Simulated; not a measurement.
```yaml
crystal:
  periodic: [false, false, false]
  atoms:
    - {symbol: Ge, position_ang: [0.503800, 1.280843, -1.419903]}
    - {symbol: Cl, position_ang: [1.035361, 2.749797, -2.964782]}
    - {symbol: Ge, position_ang: [0.463058, 1.490739, 1.215958]}
    - {symbol: Cl, position_ang: [0.951978, 3.187756, 2.523056]}
    - {symbol: Ge, position_ang: [-1.755939, 0.906996, -0.100011]}
    - {symbol: Cl, position_ang: [-3.675793, 1.968785, -0.218072]}
    - {symbol: Ge, position_ang: [-1.231120, -1.545419, 0.104095]}
    - {symbol: Cl, position_ang: [-2.548213, -3.299700, 0.225703]}
    - {symbol: Ge, position_ang: [1.029344, -1.171856, -1.217621]}
    - {symbol: Cl, position_ang: [2.166594, -2.519966, -2.527892]}
    - {symbol: Ge, position_ang: [0.986541, -0.962098, 1.418279]}
    - {symbol: Cl, position_ang: [2.074380, -2.085867, 2.961190]}
basis:
  gaussian: {orbitals: def2-TZVP, initial_orbitals: start.molden}
hamiltonian: {xc: pbe0, dispersion: d4}
scf: {omitted_lower_state_checks: [starts]}
output: {forces: true, orbitals: {seedname: orbitals}}
```

The file start.molden holds the orbitals of an earlier run on this structure, at another level or in another basis.

```sh
$ dft run in.yaml --threads 6 --pin off --events-out ev --progress --plain --max-ram 7833MiB
```

(1) Does this run fit into the memory that it is given?

Answers

(1) No. It has 510 basis functions, and the program plans for 9 GiB where 8 GiB are given.

The PBE0-D4/def2-TZVP single point behind this (12 atoms in its input) lasted 6 s of wall time on 6 threads of Intel Xeon Platinum 8488C. The host was shared with other jobs. The program was a development build.
